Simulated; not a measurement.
Values are calculated unless marked as measured or tabulated.
Bk11+, configuration [Xe] 4f14 5d10 5f2 6s1 6p5 (not the ground configuration).

Level of theory: scalar-relativistic Kohn-Sham, r2SCAN, spin-polarised, spherical densities, finite nucleus; open shells are filled with parallel spins first (spin-orbit coupling, left out, can overturn this in heavy ions); meta-GGA in the generalised Kohn-Sham scheme; Fermi nuclear charge, rms radius 5.82 fm (estimated from 0.836 A^(1/3) + 0.57 fm) (a radial shooting solver on a logarithmic mesh with Libxc functionals).

Energy parts (hartree):
| part | energy |
|---|---|
| total | -32018.5107 |
| kinetic | 38517.2305 |
| electron-nucleus | -81220.1343 |
| Hartree | 11196.5926 |
| exchange-correlation | -512.1995 |

Orbitals (lengths in bohr, moments of r in powers of bohr; r(90%) holds 90 % of the orbital's charge):
| orbital | occ. | eigenvalue (hartree) | <r^4> | r(90%) | <r^2> | <r> |
|---|---|---|---|---|---|---|
| 1s up | 1 | -4865.593 | 1.472e-07 | 0.0235 | 0.0002247 | 0.01260 |
| 1s down | 1 | -4865.584 | 1.472e-07 | 0.0235 | 0.0002247 | 0.01260 |
| 2s up | 1 | -936.0429 | 0.00001960 | 0.0828 | 0.003332 | 0.05283 |
| 2s down | 1 | -936.0397 | 0.00001960 | 0.0828 | 0.003332 | 0.05283 |
| 2p up | 3 | -763.9251 | 0.00001889 | 0.0819 | 0.003070 | 0.05000 |
| 2p down | 3 | -763.9200 | 0.00001889 | 0.0819 | 0.003070 | 0.05000 |
| 3s up | 1 | -246.4266 | 0.0006880 | 0.201 | 0.02133 | 0.1364 |
| 3s down | 1 | -246.4023 | 0.0006879 | 0.201 | 0.02133 | 0.1364 |
| 3p up | 3 | -199.0903 | 0.0008568 | 0.212 | 0.02339 | 0.1419 |
| 3p down | 3 | -199.0645 | 0.0008567 | 0.212 | 0.02339 | 0.1419 |
| 3d up | 5 | -161.1610 | 0.0006681 | 0.200 | 0.01959 | 0.1295 |
| 3d down | 5 | -161.1398 | 0.0006679 | 0.200 | 0.01959 | 0.1295 |
| 4s up | 1 | -70.40130 | 0.01348 | 0.419 | 0.09720 | 0.2936 |
| 4s down | 1 | -70.38223 | 0.01348 | 0.419 | 0.09722 | 0.2936 |
| 4p up | 3 | -54.91029 | 0.01919 | 0.459 | 0.1149 | 0.3182 |
| 4p down | 3 | -54.89417 | 0.01917 | 0.459 | 0.1149 | 0.3182 |
| 4d up | 5 | -40.39319 | 0.02374 | 0.486 | 0.1246 | 0.3293 |
| 4d down | 5 | -40.37395 | 0.02371 | 0.486 | 0.1246 | 0.3292 |
| 4f up | 7 | -25.47897 | 0.02500 | 0.493 | 0.1197 | 0.3208 |
| 4f down | 7 | -25.45091 | 0.02492 | 0.493 | 0.1196 | 0.3207 |
| 5s up | 1 | -21.51796 | 0.2223 | 0.842 | 0.4002 | 0.5988 |
| 5s down | 1 | -21.44055 | 0.2207 | 0.841 | 0.3990 | 0.5980 |
| 5p up | 3 | -16.55303 | 0.3579 | 0.950 | 0.5044 | 0.6712 |
| 5p down | 3 | -16.45947 | 0.3530 | 0.946 | 0.5016 | 0.6694 |
| 5d up | 5 | -11.52594 | 0.6278 | 1.10 | 0.6566 | 0.7626 |
| 5d down | 5 | -11.40933 | 0.6148 | 1.09 | 0.6502 | 0.7590 |
| 5f up | 2 | -6.68655 | 1.595 | 1.40 | 1.011 | 0.9389 |
| 5f down | 0 | -6.54397 | 1.588 | 1.39 | 1.005 | 0.9353 |
| 6s up | 1 | -8.21956 | 3.242 | 1.64 | 1.547 | 1.182 |
| 6s down | 0 | -8.02024 | 3.325 | 1.65 | 1.564 | 1.188 |
| 6p up | 3 | -6.63505 | 5.403 | 1.87 | 1.998 | 1.343 |
| 6p down | 2 | -6.47015 | 5.662 | 1.89 | 2.044 | 1.359 |

The highest occupied level is 6p down at -176.06 eV. The configuration is held as typed, so some empty levels lie below it. The electron density at the nucleus is 1.054e+07 e/bohr^3 (large components only). The spin density at the nucleus is 3301 e/bohr^3 (1s 8, 2s 7, 3s -11, 4s 28, 5s -45, 6s 3313). Spin moment in Bohr magnetons: 4. The density falls to 0.001 e/bohr^3 at r = 2.65 bohr.

The run behind this took 0.26 s on one thread (processor not recorded).
